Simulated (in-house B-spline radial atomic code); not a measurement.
Ra²⁺. Computed with a B-spline radial atomic code. Model: non-relativistic spherical atom: semilocal Troullier-Martins pseudo-atom, one channel per l, against all electrons, high spin, G0W0 and RPA with empty states to l = 8, local potential for every l without a channel, a model core (radius 0 = none) keeps its share of the functional.

The core holds an angular momentum without a channel of its own, so the local potential lets valence electrons into it.

Without relativity these are model numbers for so heavy an element.

What the tables leave out is listed at the end.

The pseudopotential gives back the lowest level of each angular momentum of its own functional in the configuration it was made in; a second state of the same l is only approximately right. Exact exchange, RPA and GW see the smooth pseudo-orbitals and miss the exchange with the core, for which the functional's share stands in. The column with an uncorrelated core keeps all orbitals and exact exchange, and so separates missing core correlation from pseudisation. Only the three outermost levels and the lowest empty one were computed. RPA here is direct RPA, with no exchange kernel, and its energies carry an (l + 1/2)⁻⁴ tail. A hybrid on a potential with a model core restores only its own semilocal share of the core's exchange.

Command:
```bash
python run_psgw.py task.json out
```
Settings (lengths in bohr, energies in hartree):
```
Z                      88
electrons              86
configuration          [Xe] 4f14 5d10 6s2 6p6
generated_in           [Rn] 7s2
functional             lda,vwn
core_shells            12
radius_factor          1.3
core_correction        False
```

Cost of the run: 48 s on 1 thread of Arm Neoverse N1 (shared host).

Given: made with LDA VWN5; model core radius 0 bohr; local radius 1.346 bohr; mean-field start LDA VWN5.

Valence shells of the generating configuration: 5d, 6s, 6p, 7s.

Channel: s 2.2, p 2.482, d 1.146 (radii in bohr).

Computed: largest level miss in the spin-unpolarised generating configuration 0.074 eV; valence RPA correlation energy all-electron orbitals -1.0619 hartree; all-electron RPA polarisability, core included 13.133 bohr³; pseudo-atom RPA polarisability 12.998 bohr³.

```
     level  occupied  mean-field all-electron (eV)  mean-field pseudo minus all (eV)  G0W0 all-electron (eV)  G0W0 uncorrelated core minus all (eV)  G0W0 pseudo minus all (eV)  exchange self-energy all-electron (eV)  exchange self-energy pseudo (eV)
        6p         1                       -28.474                            -0.166                 -33.333                                  0.077                      -1.145                                 -21.746                           -20.303
6d (empty)         0                       -12.848                            -0.184                 -9.7394                                   0.05                       0.104                                 -5.7077                            -4.044
```

**Question.** What is the valence RPA correlation energy pseudo?

**Answer.** -1.34 hartree.

Given: mean-field start PBE0.

Computed: valence RPA correlation energy pseudo -1.2815 hartree; all-electron RPA polarisability, core included 12.108 bohr³; pseudo-atom RPA polarisability 11.557 bohr³.

| level | occupied | mean-field all-electron (eV) | mean-field pseudo minus all (eV) | G0W0 all-electron (eV) | G0W0 uncorrelated core minus all (eV) | G0W0 pseudo minus all (eV) | exchange self-energy all-electron (eV) | exchange self-energy pseudo (eV) |
| --- | --- | --- | --- | --- | --- | --- | --- | --- |
| 6p | 1 | -29.769 | -0.427 | -33.501 | 0.078 | -0.988 | -21.612 | -20.584 |
| 6d (empty) | 0 | -11.79 | 0.056 | -9.6739 | 0.046 | 0.252 | -5.3714 | -3.7371 |

**Question.** What is the valence RPA correlation energy all-electron orbitals?

**Answer.** -1.0061 hartree.

Given: mean-field start Hartree-Fock.

Computed: valence RPA correlation energy all-electron orbitals -0.87549 hartree; valence RPA correlation energy pseudo -1.1354 hartree; all-electron RPA polarisability, core included 10.145 bohr³.

| level | occupied | mean-field all-electron (eV) | mean-field pseudo minus all (eV) | G0W0 all-electron (eV) | G0W0 uncorrelated core minus all (eV) | G0W0 pseudo minus all (eV) | exchange self-energy all-electron (eV) | exchange self-energy pseudo (eV) |
| --- | --- | --- | --- | --- | --- | --- | --- | --- |
| 6p | 1 | -32.964 | -1.323 | -33.863 | 0.079 | -0.571 | -21.314 | -21.315 |
| 6s | 1 | -47.931 | -0.973 | -46.36 | 0.123 | -0.854 | -27.316 | -26.14 |
| 7s (empty) | 0 | -8.5239 | -0.178 | -9.116 | 0.018 | -0.148 | -1.1728 | -1.0479 |

**Question.** What is the pseudo-atom RPA polarisability?

**Answer.** 8.7833 bohr³.

Among the listed levels the largest G0W0 shift of the pseudo-atom is -1.15 eV, for 6p on the LDA VWN5 start, while leaving the core uncorrelated moves that level by +0.08 eV. So pseudisation and the lost core exchange, not the missing core correlation, make the error. Not in the tables (levels of low weight, unsolved or above zero; the highest and the empty levels are kept at any weight): on LDA the G0W0 levels 6s (pseudo minus all -0.76 eV, weights 0.47 and 0.56), 5d (pseudo minus all +3.84 eV, weights 0.83 and 0.66); on PBE0 the G0W0 levels 6s (pseudo minus all -1.07 eV, weights 0.70 and 0.72), 5d (pseudo minus all +4.28 eV, weights 0.65 and 0.87); on Hartree-Fock the G0W0 levels 5d (pseudo minus all +6.33 eV, weights 0.53 and -0.00).
